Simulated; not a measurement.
Consider the redistribution: `CC[Si](N)(N)Cl` + `C[Se]C#N` → `N#C[Si](N)(N)Cl` + `CC[Se]C`.

Computed with an electronic-structure code on PBE0-D4/def2-TZVP structures; ΔE is electronic, products minus reactants. CBS: MP2 limit from def2 TZ/QZ plus the TZ coupled-cluster correction, frozen cores. Functionals use def2-TZVPP. For Se outer-core shells are correlated without core-valence functions, which leaves a few kJ/mol of doubt a bond. Scalar relativity is left out up to krypton. One conformer a species, not always the lowest.

`CC[Si](N)(N)Cl`:

```xyz
15

C     1.847    0.896   -0.278
C     0.959    0.042    0.620
Si   -0.645   -0.491   -0.167
N    -1.518   -1.382    0.992
N    -1.687    0.715   -0.764
Cl   -0.118   -1.549   -1.885
H     2.759    1.207    0.237
H     1.327    1.802   -0.601
H     2.142    0.350   -1.177
H     0.699    0.590    1.534
H     1.499   -0.855    0.946
H    -2.434   -1.733    0.765
H    -1.038   -1.994    1.633
H    -2.177    1.343   -0.150
H    -1.615    1.060   -1.705
```

`C[Se]C#N`:

```xyz
7

C    -0.338    0.504    0.824
Se    1.322    0.253   -0.166
C     0.637   -0.867   -1.440
N     0.228   -1.576   -2.255
H    -1.083    0.965    0.180
H    -0.084    1.173    1.645
H    -0.683   -0.452    1.210
```

`N#C[Si](N)(N)Cl`:

Cartesian coordinates in Å:
```
N -0.538 -1.555 -2.478
C -0.377 -1.071 -1.445
Si -0.086 -0.264 0.202
N -1.070 1.103 0.146
N 1.505 0.183 0.533
Cl -0.540 -1.731 1.559
H -1.078 1.769 0.901
H -1.927 1.106 -0.381
H 2.157 -0.463 0.944
H 1.955 0.922 0.019
```

`CC[Se]C`:

```xyz
12

C     0.955    1.743    0.472
C     0.126    0.658   -0.181
Se    0.220   -0.985    0.870
C    -0.934   -2.059   -0.261
H     0.594    1.967    1.478
H     2.004    1.450    0.547
H     0.905    2.665   -0.114
H    -0.924    0.949   -0.249
H     0.489    0.432   -1.185
H    -0.510   -2.148   -1.261
H    -1.931   -1.624   -0.309
H    -0.995   -3.048    0.192
```

| level | ΔE (kcal/mol) |
| --- | --- |
| r2SCAN-D4 | -6.1 |
| r2SCAN | -6.3 |
| HF/def2-TZVPP | -10.3 |
| MP2/def2-QZVPP | -8.0 |

**Question.** What does CCSD(T)/CBS give? (Best estimate.)

**Answer.** Computed: -8.0 kcal/mol. The listed levels differ from it by 1.9, 1.7, -2.3, 0.0 kcal/mol.

Largest T1 diagnostic among the species: 0.012.

The D4 term adds +0.8 kcal/mol with B3LYP and +0.5 kcal/mol with PBE0; it sums over pairs of atoms, weighted by their polarisabilities, and B3LYP, whose exchange is more repulsive, gets the larger term. In def2-TZVPP, CCSD(T) changes the Hartree–Fock value by +2.6 kcal/mol (the triples alone add +0.5 kcal/mol) and MP2 changes it by +2.4 kcal/mol. From PBE to PBE0 (25 % exact exchange), in def2-TZVPP and without D4, ΔE moves by −0.9 kcal/mol.

B3LYP here is the variant with VWN-RPA as its local correlation; programs differ in this.

CCSD(T)/CBS has its own doubt, a few kJ/mol and more with outer-core shells, so smaller differences from it don't rank the levels.

Wall-clock times of runs on species here (7 to 15 atoms): PBE0-D4/def2-TZVPP single point (4 runs), 2.2 to 4.3 s each on 2 to 4 threads, plus one NVIDIA H100 GPU for one of the runs; r2SCAN-D4/def2-TZVPP single point (4 runs), 2.5 to 5.5 s each on 2 to 4 threads, plus one NVIDIA H100 GPU for one of the runs; MP2/def2-QZVPP single point (4 runs), 9 to 30 s each on 2 to 4 threads, plus one NVIDIA H100 GPU for one of the runs; PBE0-D4/def2-TZVP relaxation (4 runs), 20 to 26 s each on 2 to 4 threads, plus one NVIDIA H100 GPU for one of the runs; CCSD(T)/def2-TZVPP single point (4 runs), 10 s to 4 min each on 2 to 4 threads, plus one NVIDIA H100 GPU for one of the runs; PBE0-D4/def2-TZVP vibrational analysis (3 runs), 85 s to 2.8 min each on 2 to 4 threads. They ran on various AMD EPYC and Arm Neoverse processors (where recorded). Some hosts and some GPUs were shared, and the program was a development build.
